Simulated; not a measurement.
Reactions of `[SH][Mg][SH]`.

Calculated with an electronic-structure code (gas phase, PBE0-D4/def2-TZVP geometries, no zero-point term in ΔE). CCSD(T)/CBS is the MP2 limit (def2-TZVPP, def2-QZVPP) plus CCSD(T) − MP2 in def2-TZVPP, frozen cores. This one scheme is used for every species. Functionals use def2-TZVPP. B3LYP here is the variant with VWN-RPA as its local correlation; programs differ in this. For Ga, Ge, Mg, Se outer-core shells are correlated without core-valence functions, which leaves a few kJ/mol of doubt a bond. Scalar relativity is left out up to krypton. One conformer a species, not always the lowest. Close contacts that the SMILES don't draw, and that count in the energies: Ga···S 2.62 Å in `S[CH2][GaH2]`.

```
                                                                             reaction  CCSD(T)/CBS(def2) (kJ/mol)
                                         `[SH][Mg][SH]` + NH₃ → `[NH2][Mg][SH]` + H₂S                          76
                               `[SH][Mg][SH]` + `C=C=CCl` → `[SH][Mg][Cl]` + `C=C=CS`                           ?
                   `[SH][Mg][SH]` + `COB(S)O[SiH3]` → `[SiH3][O][Mg][SH]` + `COB(S)S`                          34
    `[SH][Mg][SH]` + `C[O][GeH]([NH2])[Cl]` → `[NH2][Mg][SH]` + `C[O][GeH]([SH])[Cl]`                          38
                              `[SH][Mg][SH]` + `FC=[Se]` → `[MgH][SH]` + `FC(S)=[Se]`                           ?
      `[SH][Mg][SH]` + `[OH][GeH]([Cl])[Cl]` → `[OH][Mg][SH]` + `[SH][GeH]([Cl])[Cl]`                           ?
                    `[SH][Mg][SH]` + `C[O][Zn][OH]` → `C[O][Mg][SH]` + `[OH][Zn][SH]`                         -58
                            `[SH][Mg][SH]` + `[F][MgH]` → `[F][Mg][SH]` + `[MgH][SH]`                           7
`[SH][Mg][SH]` + `F[C@@H]1[NH][Ge@@H]1[F]` → `[F][Mg][SH]` + `[F][Ge@H]1[NH][C@@H]1S`                         -78
                    `[SH][Mg][SH]` + `O[CH2][GaH2]` → `[OH][Mg][SH]` + `S[CH2][GaH2]`                         -68
```

(1) Fill in the missing values. (Estimate.)

Largest T1 diagnostic: 0.017, for `C[O][Zn][OH]`.

Answers

(1) The calculation gave: `[SH][Mg][SH]` + `C=C=CCl` → `[SH][Mg][Cl]` + `C=C=CS`: -88.6 kJ/mol; `[SH][Mg][SH]` + `FC=[Se]` → `[MgH][SH]` + `FC(S)=[Se]`: +159.1 kJ/mol; `[SH][Mg][SH]` + `[OH][GeH]([Cl])[Cl]` → `[OH][Mg][SH]` + `[SH][GeH]([Cl])[Cl]`: +5.2 kJ/mol.

Wall-clock times of runs on species here (3 to 13 atoms): PBE0-D4/def2-TZVPP single point (27 runs), 0.25 to 6.5 s each on 2 to 4 threads, plus one NVIDIA H100 GPU for one of the runs; CCSD(T)/def2-TZVPP single point (25 runs), 0.3 s to 3.3 min each on 2 to 4 threads, plus one NVIDIA H100 GPU for 6 of the runs; PBE0-D4/def2-TZVP relaxation (27 runs), 0.6 to 85 s each on 2 to 4 threads, plus one NVIDIA H100 GPU for 5 of the runs; PBE0-D4/def2-TZVP vibrational analysis (22 runs), 2.9 s to 2.2 min each on 2 to 4 threads, plus one NVIDIA H100 GPU for one of the runs. They ran on various AMD EPYC, Arm Neoverse and Intel Xeon processors (where recorded). Some hosts and some GPUs were shared, so the times are rough. The program was a development build.
